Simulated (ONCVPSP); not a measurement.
Logarithmic derivatives: americium (Am), ONCV

ONCVPSP 4.0.1 input, shortened (lines: element, Z, core and valence counts, functional; n l f; lmax; l rc ep ncon nbas qcut; lloc lpopt rc5 dvloc0; l nproj debl; icmod fcfact rcfact), PBE, scalar-relativistic:

```
  Am 95.00   13    4        4      upf
    1    0    2.00
    2    0    2.00
    2    1    6.00
    3    0    2.00
    3    1    6.00
    3    2   10.00
    4    0    2.00
    4    1    6.00
    4    2   10.00
    4    3   14.00
    5    0    2.00
    5    1    6.00
    5    2   10.00
    5    3    7.00
    6    0    2.00
    6    1    6.00
    7    0    2.00
    3
    0    2.55    0.00    4    7    5.50
    1    2.20    0.00    3    8    5.30
    2    1.65    0.38    4    9    6.90
    3    1.65    0.00    4    9    9.60
    2    5    1.65    0.00
    0    2    3.10
    1    2    2.40
    2    0    1.20
    3    2    1.70
    1    0.70    0.00
```

In the d channel the program set the typed energies aside and used 0.050 Ha.

The phase is arctan(r·R′/R) of the radial function R(r), unwrapped; energies in Ha, scanned from -3 to 5 Ha. A pole is an energy at which the radial function vanishes at the test radius. The pseudo phase is shifted by a multiple of π to meet the all-electron one at the reference energy, and phase errors are pseudo minus all-electron; the curves can meet again beyond the range given. Levels narrower than the energy grid can be missing from the lists of poles.

```tsv
channel	radius (bohr)	reference energy (Ha)	poles, all-electron	poles, pseudo	unbroken range about the reference energy with phases within 0.05 rad	phase error 1 Ha above the reference energy (rad)
s	2.59	-0.14	-1.79, 2.21	-1.79, 1.54, 2.30	below 1.5	-0.004
p	2.23	-0.84	-0.19	-0.19	the whole range	-0.000
d	1.67	0.05	4.95	3.24	-2.3 to 0.9	-0.055
f	1.67	-0.09	0.65	0.65	below 3.5	+0.000
```

Note: no bound ghost flagged; GHOST(+) flagged for s at 42.3 eV.

Phases in the d channel:

```csv
E (Ha),all-electron,pseudo
-2.98,1.313,1.239
-2.54,1.262,1.205
-2.10,1.206,1.160
-1.66,1.136,1.097
-1.22,1.037,1.006
-0.78,0.883,0.862
-0.34,0.621,0.613
0.10,0.167,0.167
0.54,-0.414,-0.436
0.98,-0.847,-0.899
1.42,-1.095,-1.162
1.86,-1.241,-1.317
2.30,-1.334,-1.420
2.74,-1.399,-1.497
3.18,-1.448,-1.562
3.62,-1.486,-1.625
4.06,-1.518,-1.694
4.50,-1.546,-1.786
4.94,-1.570,-1.934
```

The phases are scanned on a grid, which can step over a narrow ghost, so a range of agreement may be shorter than given.

The ONCVPSP run behind this took 4.6 s of wall time on one thread (processor not recorded).
